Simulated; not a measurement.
A geometry optimisation was started from the structure below. C2H7Si2 (charge -1), drawn as [SiH3]/[C-]=C\[SiH3].

```xyz
11

C      0.8886    -0.9788    -0.5932
C     -0.3307    -0.7376    -1.0942
Si    -1.5336     0.4949    -0.4015
Si     1.6441    -0.1492     0.8854
H     -0.6455    -1.2985    -1.9670
H     -2.7631     0.4858    -1.2077
H     -0.9332     1.8367    -0.4360
H     -1.8545     0.1372     0.9882
H      2.9926    -0.6888     1.1139
H      1.7282     1.2988     0.6440
H      0.8071    -0.4004     2.0680
```
Charge -1, spin multiplicity 1.

Calculation: PBE-D3(BJ)/def2-TZVPD, restricted.

After 9 energy evaluations the energy has fallen by 6.99 kcal/mol and the intended bonds are there. The end point (Cs): first-order saddle, 142i cm⁻¹. The lowest imaginary mode moves mainly H11, H10, H9. The symmetry of the start probably held the run here.
Displaced along the imaginary mode, the structure relaxes by a further 1.97 kcal/mol and now the bonds are those of the previous point (now against before: sorted bond angles differing by up to 12°; C–C–Si–H torsions 0/60/123/180° against 59/63/180°). The end point (Cs): minimum.

Final geometry:
Distances (Å): C1–C2 1.349, C1–Si4 1.829, C2–Si3 1.872, C2–H5 1.112, Si3–H6 1.526, Si3–H7 1.508, Si3–H8 1.508, Si4–H9 1.513, Si4–H10 1.513, Si4–H11 1.548; angles (°): C2–C1–Si4 131.8, C1–C2–Si3 123.6, C1–C2–H5 120.3, Si3–C2–H5 116.1, C2–Si3–H6 115.1, C2–Si3–H7 113.3, C2–Si3–H8 113.3, H6–Si3–H7 104.5, H6–Si3–H8 104.5, H7–Si3–H8 105.0, C1–Si4–H9 108.3, C1–Si4–H10 108.3, C1–Si4–H11 129.4, H9–Si4–H10 105.2, H9–Si4–H11 101.7, H10–Si4–H11 101.7.

Another start of this set ends 42.9 kcal/mol lower at this level (bonds 4 C–H, 4 C–Si, 3 H–Si; Cs). Bonds are judged by distance (1.2 times the sum of covalent radii, 1.32 for bridging hydrogen, 1.5 where pieces are held stiffly; atoms across a flat four-ring of two O, N, S or halogen bridges, and doubly bridged s-block atoms, are not joined).
